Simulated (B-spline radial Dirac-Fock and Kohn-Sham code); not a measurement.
## Core and valence levels of Th⁴⁺

System: the Th⁴⁺ ion, configuration [Xe] 4f14 5d10 6s2 6p6; nuclear rms radius 5.7848 fm (A = 232).

Level of theory: Dirac-Fock energy differences between relaxed states, corrected for Breit and QED terms; a B-spline atomic structure program. The model has no electron correlation. Energies are counted from the vacuum level.

All terms are in eV, carry their sign (relaxation lowers the binding energy) and add up to the binding energy; ⟨r⟩ is the mean radius of the orbital in the initial state.

| subshell | −ε (Koopmans) | relaxation | Breit | QED | binding energy | ⟨r⟩ (bohr) |
| --- | --- | --- | --- | --- | --- | --- |
| K (1s) | 110468.5 | -100.66 | -444.46 | -236.80 | 109686.5 | 0.014 |
| L1 (2s) | 20674.3 | -59.40 | -54.39 | -38.59 | 20521.9 | 0.058 |
| L2 (2p1/2) | 19894.6 | -65.09 | -90.03 | -2.59 | 19736.9 | 0.048 |
| L3 (2p3/2) | 16457.5 | -59.41 | -48.90 | -4.88 | 16344.4 | 0.057 |
| M1 (3s) | 5287.8 | -32.53 | -10.55 | -9.06 | 5235.7 | 0.152 |
| M2 (3p1/2) | 4934.8 | -34.08 | -17.93 | -0.86 | 4881.9 | 0.143 |
| M3 (3p3/2) | 4139.1 | -30.96 | -9.01 | -1.28 | 4097.8 | 0.161 |
| M4 (3d3/2) | 3578.9 | -34.59 | -7.80 | 0.66 | 3537.2 | 0.139 |
| M5 (3d5/2) | 3417.0 | -33.55 | -5.08 | 0.26 | 3378.6 | 0.144 |
| N1 (4s) | 1398.8 | -13.79 | -2.30 | -2.36 | 1380.3 | 0.331 |
| N2 (4p1/2) | 1239.7 | -13.92 | -4.06 | -0.16 | 1221.6 | 0.330 |
| N3 (4p3/2) | 1032.0 | -12.29 | -1.70 | -0.27 | 1017.8 | 0.365 |
| N4 (4d3/2) | 776.4 | -12.52 | -1.18 | 0.21 | 762.9 | 0.363 |
| N5 (4d5/2) | 737.7 | -12.03 | -0.54 | 0.11 | 725.3 | 0.374 |
| N6 (4f5/2) | 401.2 | -12.70 | 0.13 | 0.18 | 388.8 | 0.367 |
| N7 (4f7/2) | 391.5 | -12.45 | 0.41 | 0.15 | 379.6 | 0.372 |
| O1 (5s) | 347.5 | -4.45 | -0.43 | -0.55 | 342.1 | 0.702 |
| O2 (5p1/2) | 284.4 | -4.23 | -0.78 | 0.00 | 279.4 | 0.733 |
| O3 (5p3/2) | 236.9 | -3.59 | -0.24 | -0.03 | 233.1 | 0.807 |
| O4 (5d3/2) | 140.9 | -3.06 | -0.07 | 0.06 | 137.8 | 0.913 |
| O5 (5d5/2) | 133.7 | -2.89 | 0.04 | 0.04 | 130.9 | 0.941 |
| P1 (6s) | 88.09 | -0.68 | -0.07 | -0.11 | 87.23 | 1.543 |
| P2 (6p1/2) | 67.24 | -0.63 | -0.13 | 0.00 | 66.48 | 1.688 |
| P3 (6p3/2) | 58.15 | -0.47 | -0.03 | 0.00 | 57.66 | 1.868 |

For the deepest level, K (1s), the Breit terms make up -0.405 % of the binding energy, QED -0.216 % and orbital relaxation -0.092 %.

Spin-orbit splittings: 2p 3392.6 eV, 3p 784.1 eV, 3d 158.6 eV, 4p 203.8 eV, 4d 37.68 eV, 4f 9.24 eV, 5p 46.32 eV, 5d 6.89 eV.

Going to the tabulated ground configuration of the next ion removes an electron from P3 (6p3/2), computed at 57.66 eV. NIST lists 58 ± 1.9 eV as the ionisation energy of this species (theoretical), +0.34 eV from the computed value, within the stated uncertainty.
